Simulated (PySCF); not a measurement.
A mixed set of molecules. Level of theory: TDDFT B3LYP/def2-SVPD, vertical, gas phase, core orbitals frozen in the response in PySCF. Geometries: PBE0-D3(BJ)/def2-SVP; one conformer of each isolated species. Triplets are in the Tamm–Dancoff approximation. Atoms past krypton carry core potentials; spin–orbit coupling is left out.

Question: Rank by computed lowest singlet excitation energy, lowest first.
A. `[H][In]([H])[C]#N`
B. `[H][In]([H])[F]`
C. `O=COC1=C[N+]([AlH3-])=CC=C1`
D. `[Cl][SbH2]`
E. `CB(C)N`
F. `C[Si](O)(O)O`
G. `[BH3-][N+](C)(C)CCC`

Answer: C (3.78 eV), D (4.49 eV), A (4.78 eV), B (5.26 eV), G (6.77 eV), E (6.90 eV), F (7.29 eV).

```json
{"SMILES": "O=COc1ccc[n+]([AlH3-])c1", "S1 (eV)": "3.78", "gap (eV)": "4.45", "T1 (eV)": "3.58", "HOMO (eV)": "-7.00", "first f ≥ 0.01 (nm)": "328", "f (S1)": "0.040", "S1 mainly": "H→L (98%)"}
{"SMILES": "[H][Sb]([H])[Cl]", "S1 (eV)": "4.49", "gap (eV)": "5.42", "T1 (eV)": "3.75", "HOMO (eV)": "-7.57", "first f ≥ 0.01 (nm)": "276", "f (S1)": "0.030", "S1 mainly": "H→L (97%)"}
{"SMILES": "[H][In]([H])[C]#N", "S1 (eV)": "4.78", "gap (eV)": "5.86", "T1 (eV)": "4.49", "HOMO (eV)": "-8.81", "first f ≥ 0.01 (nm)": "220", "f (S1)": "0.000", "S1 mainly": "H→L (99%)"}
{"SMILES": "[H][In]([H])[F]", "S1 (eV)": "5.26", "gap (eV)": "6.38", "T1 (eV)": "4.93", "HOMO (eV)": "-8.60", "first f ≥ 0.01 (nm)": "193", "f (S1)": "0.000", "S1 mainly": "H→L (100%)"}
{"SMILES": "[BH3-][N+](C)(C)CCC", "S1 (eV)": "6.77", "gap (eV)": "7.45", "T1 (eV)": "6.70", "HOMO (eV)": "-7.40", "first f ≥ 0.01 (nm)": "183", "f (S1)": "0.013", "S1 mainly": "H→L (95%) in one of a degenerate set"}
{"SMILES": "CB(C)N", "S1 (eV)": "6.90", "gap (eV)": "7.93", "T1 (eV)": "6.57", "HOMO (eV)": "-7.89", "first f ≥ 0.01 (nm)": "180", "f (S1)": "0.022", "S1 mainly": "H→L (98%)"}
{"SMILES": "C[Si](O)(O)O", "S1 (eV)": "7.29", "gap (eV)": "8.21", "T1 (eV)": "7.08", "HOMO (eV)": "-8.62", "first f ≥ 0.01 (nm)": "170", "f (S1)": "0.048", "S1 mainly": "H→L (88%)"}
```

H and L stand for HOMO and LUMO.

- `O=COc1ccc[n+]([AlH3-])c1`: Löwdin shares by element: HOMO hydrogen 56% or more, aluminium 37%; LUMO carbon 46% or more, nitrogen 21% (atoms not listed hold the other 33%).
- `[H][Sb]([H])[Cl]`: Löwdin shares by element: HOMO antimony 47%, chlorine 34%, hydrogen 19%; LUMO antimony 59%, chlorine 28%, hydrogen 14%.
- `[H][In]([H])[C]#N`: Löwdin shares by element: HOMO hydrogen 36%, indium 25%, nitrogen 22% (atoms not listed hold the other 18%); LUMO indium 67%, hydrogen 15%, carbon 13%.
- `[H][In]([H])[F]`: Löwdin shares by element: HOMO hydrogen 45%, indium 30%, fluorine 24%; LUMO indium 74%, hydrogen 18%, fluorine 8%.
- `[BH3-][N+](C)(C)CCC`: Löwdin shares by element: HOMO (one of a set within 0.03 eV) hydrogen 47% or more, boron 40%; LUMO carbon 36% or more (atoms not listed hold the other 64%).
- `CB(C)N`: Löwdin shares by element: HOMO nitrogen 64%, boron 14%, hydrogen 12% or more; LUMO boron 46%, hydrogen 19% or more, nitrogen 6% (atoms not listed hold the other 28%).
- `C[Si](O)(O)O`: Löwdin shares by element: HOMO oxygen 52% or more, carbon 19%, silicon 10% (atoms not listed hold the other 19%); LUMO oxygen 33%, silicon 32% (atoms not listed hold the other 35%).

Time and hardware: 7 timed runs behind this (TDDFT B3LYP/def2-SVPD; inputs of 4 to 23 atoms) took 13 s to 14 min of wall time each (median 25 s), on one thread of Arm Neoverse N1 or Arm Neoverse V2 (where recorded). Some hosts were shared, so the times are rough.
